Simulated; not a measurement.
The numbers below are computed, except where a source is named.
A nucleus of charge 105.9 with 105 electrons, 105 electrons, occupied as [Rn] 5f14 6d3 7s2.

Code: a radial shooting solver on a logarithmic mesh with Libxc functionals. Model: scalar-relativistic Kohn-Sham, BLYP, spin-polarised, spherical densities, point nucleus; open shells are filled with parallel spins first (spin-orbit coupling, left out, can overturn this in heavy ions).

Energy parts (Ry):
part                        energy
total                  -80866.5148
kinetic                103484.8497
electron-nucleus      -212350.6968
Hartree                 29230.2545
exchange-correlation    -1230.9222

Orbitals (lengths in bohr, moments of r in powers of bohr; r(90%) holds 90 % of the orbital's charge):
[
 {"orbital": "1s up", "occ.": "1", "eigenvalue (Ry)": "-12210.70", "r(90%)": "0.0205", "<r>": "0.01083", "<r^4>": "8.707e-08"},
 {"orbital": "1s down", "occ.": "1", "eigenvalue (Ry)": "-12210.70", "r(90%)": "0.0205", "<r>": "0.01083", "<r^4>": "8.707e-08"},
 {"orbital": "2s up", "occ.": "1", "eigenvalue (Ry)": "-2419.919", "r(90%)": "0.0717", "<r>": "0.04547", "<r^4>": "0.00001103"},
 {"orbital": "2s down", "occ.": "1", "eigenvalue (Ry)": "-2419.914", "r(90%)": "0.0717", "<r>": "0.04547", "<r^4>": "0.00001103"},
 {"orbital": "2p up", "occ.": "3", "eigenvalue (Ry)": "-1877.759", "r(90%)": "0.0735", "<r>": "0.04471", "<r^4>": "0.00001222"},
 {"orbital": "2p down", "occ.": "3", "eigenvalue (Ry)": "-1877.755", "r(90%)": "0.0735", "<r>": "0.04471", "<r^4>": "0.00001222"},
 {"orbital": "3s up", "occ.": "1", "eigenvalue (Ry)": "-637.8961", "r(90%)": "0.174", "<r>": "0.1182", "<r^4>": "0.0003905"},
 {"orbital": "3s down", "occ.": "1", "eigenvalue (Ry)": "-637.8948", "r(90%)": "0.174", "<r>": "0.1182", "<r^4>": "0.0003905"},
 {"orbital": "3p up", "occ.": "3", "eigenvalue (Ry)": "-492.1786", "r(90%)": "0.189", "<r>": "0.1264", "<r^4>": "0.0005407"},
 {"orbital": "3p down", "occ.": "3", "eigenvalue (Ry)": "-492.1773", "r(90%)": "0.189", "<r>": "0.1264", "<r^4>": "0.0005407"},
 {"orbital": "3d up", "occ.": "5", "eigenvalue (Ry)": "-394.8517", "r(90%)": "0.179", "<r>": "0.1161", "<r^4>": "0.0004291"},
 {"orbital": "3d down", "occ.": "5", "eigenvalue (Ry)": "-394.8488", "r(90%)": "0.179", "<r>": "0.1161", "<r^4>": "0.0004291"},
 {"orbital": "4s up", "occ.": "1", "eigenvalue (Ry)": "-176.2745", "r(90%)": "0.361", "<r>": "0.2528", "<r^4>": "0.007413"},
 {"orbital": "4s down", "occ.": "1", "eigenvalue (Ry)": "-176.2709", "r(90%)": "0.361", "<r>": "0.2528", "<r^4>": "0.007413"},
 {"orbital": "4p up", "occ.": "3", "eigenvalue (Ry)": "-129.1066", "r(90%)": "0.403", "<r>": "0.2800", "<r^4>": "0.01145"},
 {"orbital": "4p down", "occ.": "3", "eigenvalue (Ry)": "-129.1034", "r(90%)": "0.403", "<r>": "0.2800", "<r^4>": "0.01145"},
 {"orbital": "4d up", "occ.": "5", "eigenvalue (Ry)": "-92.02130", "r(90%)": "0.426", "<r>": "0.2891", "<r^4>": "0.01396"},
 {"orbital": "4d down", "occ.": "5", "eigenvalue (Ry)": "-92.01738", "r(90%)": "0.426", "<r>": "0.2891", "<r^4>": "0.01396"},
 {"orbital": "4f up", "occ.": "7", "eigenvalue (Ry)": "-55.98297", "r(90%)": "0.422", "<r>": "0.2767", "<r^4>": "0.01332"},
 {"orbital": "4f down", "occ.": "7", "eigenvalue (Ry)": "-55.97930", "r(90%)": "0.422", "<r>": "0.2767", "<r^4>": "0.01332"},
 {"orbital": "5s up", "occ.": "1", "eigenvalue (Ry)": "-43.15325", "r(90%)": "0.711", "<r>": "0.5054", "<r^4>": "0.1134"},
 {"orbital": "5s down", "occ.": "1", "eigenvalue (Ry)": "-43.14428", "r(90%)": "0.711", "<r>": "0.5055", "<r^4>": "0.1134"},
 {"orbital": "5p up", "occ.": "3", "eigenvalue (Ry)": "-27.76884", "r(90%)": "0.823", "<r>": "0.5804", "<r^4>": "0.2021"},
 {"orbital": "5p down", "occ.": "3", "eigenvalue (Ry)": "-27.76115", "r(90%)": "0.823", "<r>": "0.5804", "<r^4>": "0.2020"},
 {"orbital": "5d up", "occ.": "5", "eigenvalue (Ry)": "-14.67522", "r(90%)": "0.959", "<r>": "0.6630", "<r^4>": "0.3695"},
 {"orbital": "5d down", "occ.": "5", "eigenvalue (Ry)": "-14.66769", "r(90%)": "0.959", "<r>": "0.6629", "<r^4>": "0.3686"},
 {"orbital": "5f up", "occ.": "7", "eigenvalue (Ry)": "-2.70978", "r(90%)": "1.35", "<r>": "0.8681", "<r^4>": "1.506"},
 {"orbital": "5f down", "occ.": "7", "eigenvalue (Ry)": "-2.68717", "r(90%)": "1.33", "<r>": "0.8633", "<r^4>": "1.454"},
 {"orbital": "6s up", "occ.": "1", "eigenvalue (Ry)": "-7.24960", "r(90%)": "1.53", "<r>": "1.082", "<r^4>": "2.430"},
 {"orbital": "6s down", "occ.": "1", "eigenvalue (Ry)": "-7.20625", "r(90%)": "1.52", "<r>": "1.078", "<r^4>": "2.390"},
 {"orbital": "6p up", "occ.": "3", "eigenvalue (Ry)": "-3.54223", "r(90%)": "1.98", "<r>": "1.375", "<r^4>": "6.731"},
 {"orbital": "6p down", "occ.": "3", "eigenvalue (Ry)": "-3.45781", "r(90%)": "1.97", "<r>": "1.367", "<r^4>": "6.596"},
 {"orbital": "6d up", "occ.": "3", "eigenvalue (Ry)": "-0.82732", "r(90%)": "3.34", "<r>": "2.175", "<r^4>": "54.19"},
 {"orbital": "6d down", "occ.": "0", "eigenvalue (Ry)": "-0.72071", "r(90%)": "3.47", "<r>": "2.229", "<r^4>": "63.89"},
 {"orbital": "7s up", "occ.": "1", "eigenvalue (Ry)": "-1.01120", "r(90%)": "4.03", "<r>": "2.786", "<r^4>": "113.8"},
 {"orbital": "7s down", "occ.": "1", "eigenvalue (Ry)": "-0.92492", "r(90%)": "4.17", "<r>": "2.864", "<r^4>": "129.8"}
]

The highest occupied level is 6d up at -11.256 eV. Spin moment in Bohr magnetons: 3.

Run time: the run behind this took 0.54 s of wall time on one thread (processor not recorded).
